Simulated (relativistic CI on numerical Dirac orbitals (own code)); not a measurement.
## Lr XIV: q coefficients and field-shift factors

Computed by Dirac-Coulomb-Breit CI, orbitals from a KLI potential per configuration, derivatives by finite differences, unscaled Slater integrals, QED left out (own radial code, finite nucleus).

Configurations in the expansion (outside the closed core [Xe] 4f14 5d10 6p6): 5f4.6s2, 5f6, 5f5.6s, 5f3.6s2.7s, 5f2.6s2.7s2. Levels of other configurations are missing.

With x = (α/α₀)² − 1 an excitation energy changes as ω = ω₀ + qx; K = 2q/ω₀ is the relative enhancement. Terms are leading LS components, so labels can repeat. The field-shift factor is F = δν/δ⟨r²⟩ for the transition from the lowest level.

Lowest level 5f4.6s2 5I_4.

```tsv
Level	ω₀ (cm⁻¹)	q (cm⁻¹)	F (GHz/fm²)
5f4.6s2 5I_5	19401.2	22030	8.82
5f4.6s2 3F_2	20034.4	-4846	1.1
5f4.6s2 5I_6	31601.1	27740	12
5f4.6s2 3G_4	33612.1	15140	8.65
5f4.6s2 5F_1	34531.9	19110	9.88
5f4.6s2 3K_7	37767.4	24410	11.9
5f4.6s2 5F_3	39916.3	19410	10.6
5f4.6s2 5G_2	41184.3	18540	10.5
5f4.6s2 3K_8	41782.0	21380	11.6
5f4.6s2 5G_3	43104.7	18840	10.8
5f4.6s2 5S_2	45048.6	22550	12.2
5f4.6s2 3G_5	51476.3	24040	13.5
5f4.6s2 3K_6	52812.0	37560	17.6
```

At this charge energies of transitions that change n are usually good to better than 1 %, and those within a shell (Δn = 0) to a few per cent. Terms inside the open d or f shell come out 10 to 20 % too wide with unscaled integrals. Levels and lines within the n = 5 or 6 shells can be off by up to 10 % or somewhat more, and those that change n by about 2 %, since core polarisation is missing.

Task: Which transition from the lowest level has the largest |K|?

Result: 5f4.6s2 5I_5 at 19401.2 cm⁻¹, K = 2.27.
